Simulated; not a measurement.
Cm V, 92 electrons, occupied as [Rn] 5f6 (the NIST ground configuration). Calculated with a radial shooting solver on a logarithmic mesh with Libxc functionals: scalar-relativistic Kohn-Sham, PBE, spin-polarised, spherical densities, finite nucleus; open shells are filled with parallel spins first (spin-orbit coupling, left out, can overturn this in heavy ions); Fermi nuclear charge, rms radius 5.8153 fm.

Local quantities along the radius. ELF = 1/(1 + alpha^2) is the electron localisation function; alpha = (tau - tau_W)/tau_unif compares the Pauli kinetic energy density with that of the uniform gas (summed over spins). tau is taken from the large components.

```
   r/bohr * ELF (the largest magnitude, 1, reaches the edge; | marks zero)
 0.001082 |                                                      *
 0.001455 |                                                      *
 0.001941 |                                                      *
 0.002589 |                                                      *
  0.00348 |                                                      *
 0.004642 |                                                      *
 0.006241 |                                                     *
 0.008324 |                                                 *
  0.01119 |                                     *
  0.01493 |                     *
  0.02007 |                  *
  0.02677 |                              *
   0.0357 |                                        *
    0.048 |                                   *
  0.06402 |                    *
  0.08607 |                         *
   0.1148 |                                      *
   0.1543 |                          *
   0.2058 |                  *
   0.2768 |                                     *
   0.3691 |                               *
   0.4923 |                *
   0.6619 |                                 *
   0.8828 |                            *
    1.187 |                        *
    1.583 |                                *
    2.128 |                         *
    2.839 |     *
    3.817 *
     5.09 *
```

On this mesh the ELF has minima near r = 0.017, 0.075, 0.18, 0.49, 1.0 bohr, which separate the shells, and maxima near 0.036 (0.74), 0.11 (0.70), 0.32 (0.71), 0.76 (0.63), 1.6 (0.60).

The calculation behind this took 0.42 s (wall time) on one thread of Arm Neoverse N1. The host was shared with other jobs, which can slow a run.
